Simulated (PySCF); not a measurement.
Starting geometry of a relaxation: OsO, multiplicity 3.

```xyz
2

Os    -0.0074     0.0199    -0.9449
O      0.0074    -0.0199     0.9449
```
Charge 0, spin multiplicity 3.

Q: Describe the outcome of relaxing it with PBE0-D3(BJ)/def2-SVP with def2 ECPs, unrestricted, density fitting in PySCF.

A: After 5 energy evaluations the energy has fallen by 22.7 kcal/mol and the intended bonds are there. The end point (C∞v): minimum.

Final geometry:
```xyz
2

Os    -0.0064     0.0174    -0.8293
O      0.0065    -0.0177     0.8299
```

At this level the state lies 4.95 kcal/mol above the end found at multiplicity 5. <S²> is 2.18 against 2.00 for a pure state. Spin–orbit coupling is left out, which matters for heavy atoms. Bonds are judged by distance (1.2 times the sum of covalent radii, 1.32 for bridging hydrogen, 1.5 where pieces are held stiffly; atoms across a flat four-ring of two O, N, S or halogen bridges, and doubly bridged s-block atoms, are not joined).
